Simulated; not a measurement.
Problem. Numerical settings for neutral oganesson, [Rn] 5f14 6d10 7s2 7p6. Calculated with a radial shooting solver on a logarithmic mesh with Libxc functionals: scalar-relativistic Kohn-Sham, PBE, spin-polarised, spherical densities, point nucleus. The defaults (mesh step 0.008 in ln r, mesh end at 40 bohr or more with all orbitals vanishing there, Anderson mixing 0.5 over 9 steps, residual threshold near 1e-9 with the energy settled to 1e-9 hartree or 1e-11 of itself, here a cap of 82 iterations) give E = -54493.026 hartree and 7p at -7.089 eV in 14 iterations. Run on one thread of a shared host, so times are rough (Arm Neoverse V1): 0.44 s of CPU time, 0.44 s wall, 14 iterations on 2728 mesh points. One setting is changed at a time: mesh step in ln r 0.08; mesh step in ln r 0.012; mesh step in ln r 0.02; mesh end (bohr) 5; mesh end (bohr) 1; residual threshold 1e-16; residual threshold 1e-05; mixing 0.2; linear mixing, mixing 1; linear mixing, mixing 0.5; mixing history 2; iteration cap 2. Which runs fail to converge, and which converge to a wrong energy?

Solution. Not converged within the cap: mesh step in ln r 0.08; residual threshold 1e-16; linear mixing, mixing 1; iteration cap 2. Settled on a wrong energy, with an occupied level pushed above zero by the early mesh end: mesh end (bohr) 1 (+711 hartree). Apart from these: settings that end as converged yet miss the energy by more than 1 mhartree: mesh end (bohr) 5 (+0.176 hartree).
